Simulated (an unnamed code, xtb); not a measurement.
One start relaxed at several levels (xtb for GFN2-xTB, else the unnamed code in def2-TZVP; the unnamed code runs restricted): C2H10Ge2 (intended: SMILES [GeH3][CH2][CH2][GeH3]), H8 moved onto C3.

```xyz
14

Ge    -0.2085     1.2661    -2.0913
C     -0.6733    -0.0222    -0.7049
C      0.3203     0.0610     0.4472
Ge    -0.1445    -1.2273     1.8335
H     -1.2309     1.1642    -3.2515
H      1.2141     0.9576    -2.6233
H     -0.2400     2.6964    -1.4949
H      0.7730    -0.0694     1.4633
H     -0.6588    -1.0409    -1.1470
H      1.3452    -0.1632     0.0827
H      0.3058     1.0798     0.8893
H     -1.5671    -0.9188     2.3657
H      0.8779    -1.1253     2.9939
H     -0.1130    -2.6576     1.2372
```
Charge 0, spin multiplicity 1.

Bonds are judged by distance (1.2 times the sum of covalent radii, 1.32 for bridging hydrogen, 1.5 where pieces are held stiffly; atoms across a flat four-ring of two O, N, S or halogen bridges, and doubly bridged s-block atoms, are not joined).

```json
[
 {"level": "GFN2-xTB", "first stationary point": "very flat minimum (lowest mode 18 cm⁻¹; its symmetry is not resolved)", "lowering from it (kcal/mol)": "0.0", "final structure": "complex of C2H6Ge + GeH4 (closest contact H···H 3.0 Å), C=[CH][GeH3].[GeH4]", "point group": "C1", "C–C bonds (Å)": "1.324", "C–Ge bonds (Å)": "1.942", "C–H bonds (Å)": "1.079 to 1.084", "lowest mode (cm⁻¹)": "18", "rough cost (core-s, shared machine)": "-"},
 {"level": "PBE", "first stationary point": "minimum", "lowering from it (kcal/mol)": "0.0", "final structure": "C[CH]([GeH3])[GeH3]", "point group": "Cs", "C–C bonds (Å)": "1.536", "C–Ge bonds (Å)": "1.981", "C–H bonds (Å)": "1.101 to 1.102", "lowest mode (cm⁻¹)": "77", "rough cost (core-s, shared machine)": "700"},
 {"level": "PBE0", "first stationary point": "minimum", "lowering from it (kcal/mol)": "0.0", "final structure": "C[CH]([GeH3])[GeH3]", "point group": "Cs", "C–C bonds (Å)": "___", "C–Ge bonds (Å)": "___", "C–H bonds (Å)": "___", "lowest mode (cm⁻¹)": "80", "rough cost (core-s, shared machine)": "1000"}
]
```

### Question
Estimate the withheld PBE0 entries.

### Answer

- PBE0, C–C bonds (Å): 1.528
- PBE0, C–Ge bonds (Å): 1.964
- PBE0, C–H bonds (Å): 1.094 to 1.095

GFN2-xTB: Another start of this set ends 38.8 kcal/mol lower at this level (C[CH2][GeH2][GeH3]; C1).
GFN2-xTB: Distances between the pieces and their soft modes are only loosely converged.
PBE: Another start of this set ends 13.7 kcal/mol lower at this level (C[CH2][GeH2][GeH3]; Cs).
PBE, PBE0: The multiplicity was held at 1; other spin states were not compared, and one may lie lower.
PBE0: Another start of this set ends 13.3 kcal/mol lower at this level (C[CH2][GeH2][GeH3]; Cs).
